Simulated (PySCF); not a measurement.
# Dipole response of Cm (curium, neutral)

[Rn] 5f7 6d1 7s2, high-spin 9D determinant. Computed with PySCF 2.14 in ANO-RCC-VDZP (8s7p5d3f1g, 84 functions), with scalar relativity by spin-free X2C-1e. Coupled (time-dependent) response in atomic units; α is the mean over directions. The basis has no added diffuse functions, which lowers α and C₆. A double-zeta set is small for polarisabilities.

| method | mean α (bohr³) | α xx, yy, zz | C₆ (like pair) | S(−4) |
| --- | --- | --- | --- | --- |
| PBE | 100.6 | 100.7, 100.7, 100.4 | 1402 | 5347 |

S(−4) is the Cauchy moment in α(ω) = α(0) + S(−4) ω² + …

Reference α: 144 ± 25 bohr³ (recommended; Schwerdtfeger and Nagle, table of static dipole polarizabilities (2023 update)).

Spin-orbit coupling is absent.

α(iu) at PBE:

```tsv
u (hartree)	α(iu) (bohr³)
0	100.6
0.0500	90.66
0.100	73.24
0.200	44.62
0.300	28.98
0.500	15.91
0.750	10.02
1.00	7.269
1.50	4.583
2.00	3.255
3.00	1.954
5.00	0.9573
```

The components differ because the open shell of this determinant is not spherical; for a pure term their mean is the scalar polarisability.

Spin-orbit coupling, absent here, splits the open shell strongly.
